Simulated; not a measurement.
Consider the substitution at a C–Br bond: `FC1(Br)CC1` + H–F → `FC1(F)CC1` + HBr.

Computed with an electronic-structure code on PBE0-D4/def2-TZVP structures; ΔE is electronic, products minus reactants. CBS: MP2 limit from def2 TZ/QZ plus the TZ coupled-cluster correction, frozen cores. This one scheme is used for every species. DFT in def2-TZVPP. For Br outer-core shells are correlated without core-valence functions, which leaves a few kJ/mol of doubt a bond. Scalar relativity is left out up to krypton.

`FC1(Br)CC1`:

Cartesian coordinates in Å:
```
F 0.825 1.040 1.355
C 0.493 -0.012 0.577
Br 1.435 -1.586 1.115
C 0.227 0.249 -0.851
C -0.903 -0.101 0.106
H 0.310 1.281 -1.168
H 0.534 -0.492 -1.577
H -1.360 -1.078 0.027
H -1.561 0.701 0.416
```

H–F:

```xyz
2

F    -0.122    0.065   -0.439
H     0.122   -0.065    0.439
```

`FC1(F)CC1`:

Z-matrix (Å, degrees):
```
C
F 1 1.343
C 1 1.469 2 119.5
F 1 1.343 2 109.3 3 -143.1
C 1 1.469 2 119.5 3 73.9
H 3 1.082 1 117.6 2 -142.8
H 3 1.082 1 117.6 2 3.4
H 5 1.082 1 117.6 2 -3.4
H 5 1.082 1 117.6 2 142.8
```

HBr:

```xyz
2

Br    0.632   -0.072    0.316
H    -0.632    0.072   -0.316
```

| species | CAM-B3LYP energy (Eh) |
| --- | --- |
| `FC1(Br)CC1` | -2790.80705 |
| H–F | -100.46747 |
| `FC1(F)CC1` | -316.39689 |
| HBr | -2574.88402 |

Problem. Work out ΔE.

Solution. ΔE = (-316.39689) + (-2574.88402) − (-2790.80705) − (-100.46747) = -0.00639 Eh = -16.8 kJ/mol. CCSD(T)/CBS gives +7.7 kJ/mol.

Largest T1 diagnostic among the species: 0.011.

The D4 term adds +8.0 kJ/mol with B3LYP and +4.2 kJ/mol with PBE0; it sums over pairs of atoms, weighted by their polarisabilities, and B3LYP, whose exchange is more repulsive, gets the larger term. In def2-TZVPP, CCSD(T) changes the Hartree–Fock value by +27.9 kJ/mol (the triples alone add +4.1 kJ/mol) and MP2 changes it by +41.7 kJ/mol. From BLYP to BHLYP (50 % exact exchange), in def2-TZVPP and without D4, ΔE moves by −5.7 kJ/mol.

B3LYP here is the variant with VWN-RPA as its local correlation; programs differ in this.

Wall times of runs on species here (2 to 9 atoms): PBE0-D4/def2-TZVPP single point (4 runs), 0.15 to 3.1 s each; PBE0-D4/def2-TZVP relaxation (4 runs), 0.76 to 18 s each; CCSD(T)/def2-TZVPP single point (4 runs), 0.25 s to 2.3 min each; PBE0-D4/def2-TZVP vibrational analysis (4 runs), 1.2 s to 2.3 min each. They ran on 2 to 4 threads of AMD EPYC 7R13 or AMD EPYC 9R45 (where recorded). Some hosts were shared, so the times are rough. The program was a development build.
